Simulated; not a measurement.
The francium ion Fr4+, 83 electrons, occupied as [Hg] 6p3. All-electron calculation, scalar-relativistic Kohn-Sham, PBEsol, spin-polarised, spherical densities, finite nucleus; open shells are filled with parallel spins first (spin-orbit coupling, left out, can overturn this in heavy ions); Fermi nuclear charge, rms radius 5.6951 fm. Program: a radial shooting solver on a logarithmic mesh with Libxc functionals.

Normalised radial functions P(r) = r R(r), r in bohr:

r,6p up
0.002171,0.0057
0.002527,0.0073
0.002919,0.0092
0.003398,0.0117
0.003924,0.0146
0.004532,0.0183
0.005276,0.0230
0.006093,0.0285
0.007093,0.0357
0.008192,0.0437
0.009537,0.0538
0.01101,0.0650
0.01282,0.0783
0.01481,0.0922
0.01724,0.1076
0.01991,0.1221
0.02318,0.1358
0.02677,0.1454
0.03091,0.1495
0.03599,0.1447
0.04156,0.1289
0.04838,0.0978
0.05588,0.0537
0.06505,-0.0065
0.07512,-0.0714
0.08746,-0.1383
0.101,-0.1870
0.1176,-0.2073
0.1358,-0.1845
0.1568,-0.1159
0.1826,-0.0013
0.2108,0.1250
0.2455,0.2400
0.2835,0.2934
0.33,0.2611
0.3811,0.1413
0.4437,-0.0526
0.5124,-0.2497
0.5965,-0.4050
0.6889,-0.4482
0.802,-0.3553
0.9262,-0.1473
1.07,0.1335
1.245,0.4409
1.438,0.6794
1.674,0.8254
1.934,0.8433
2.251,0.7461
2.6,0.5814
3.026,0.3871
3.495,0.2291
4.069,0.1121
4.699,0.0477
5.471,0.0156
6.318,0.0043

6p up: eigenvalue -48.558 eV, 4 radial nodes at r = 0.0641, 0.183, 0.427, 1.00 bohr, <r> = 2.00 bohr, 90 % of the charge inside 2.83 bohr.

The run behind this took 0.28 s on one thread (processor not recorded).
